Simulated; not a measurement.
Polarisabilities and homonuclear dispersion coefficients (atomic units). All-electron calculation, scalar-relativistic Kohn-Sham, LDA (Slater exchange, VWN5 correlation), spin-polarised, spherical densities, finite nucleus; Fermi nuclear charge, rms radius of each element as measured or else 0.836 A^(1/3) + 0.57 fm. Program: a radial shooting solver on a logarithmic mesh with Libxc functionals. Response by self-consistent Sternheimer equations with the Hartree and adiabatic LDA kernel, the relativistic mass of each level held fixed and spin-orbit coupling left out. "Uncoupled" leaves out the induced potential. Quadrupole and octupole values are given only where no p, d or f shell is open.

| species | configuration | alpha1 (bohr^3) | alpha1, uncoupled | alpha2 (bohr^5) | alpha3 (bohr^7) | C6 | C8 | recommended alpha1 |
|---|---|---|---|---|---|---|---|---|
| Zn | [Ar] 3d10 4s2 | 36.15 | 64.05 | 294.3 | 4492 | 257.4 | 11700 | 38.67 +/- 0.3 |
| Ga+ | [Ar] 3d10 4s2 | 16.70 | 29.57 | 73.34 | 601.9 | 83.50 | 2170 | - |
| Ge2+ | [Ar] 3d10 4s2 | 9.851 | 17.14 | 28.83 | 158.1 | 37.92 | 680.1 | - |
| As3+ | [Ar] 3d10 4s2 | 6.521 | 11.13 | 14.04 | 56.62 | 20.29 | 274.1 | - |
| Se4+ | [Ar] 3d10 4s2 | 4.624 | 7.761 | 7.750 | 24.31 | 12.00 | 128.5 | - |
| Br5+ | [Ar] 3d10 4s2 | 3.434 | 5.677 | 4.654 | 11.78 | 7.592 | 66.71 | - |
| Kr6+ | [Ar] 3d10 4s2 | 2.637 | 4.301 | 2.969 | 6.222 | 5.050 | 37.28 | - |
| Rb7+ | [Ar] 3d10 4s2 | 2.077 | 3.347 | 1.982 | 3.508 | 3.490 | 22.04 | - |
| Sr8+ | [Ar] 3d10 4s2 | 1.670 | 2.661 | 1.371 | 2.082 | 2.487 | 13.63 | - |

Recommended values: Schwerdtfeger and Nagle, table of static dipole polarisabilities (2023 update), measured or computed.

Time and hardware: 9 timed runs behind this took 0.58 to 0.67 s of wall time each (median 0.61 s), on one thread (processor not recorded).
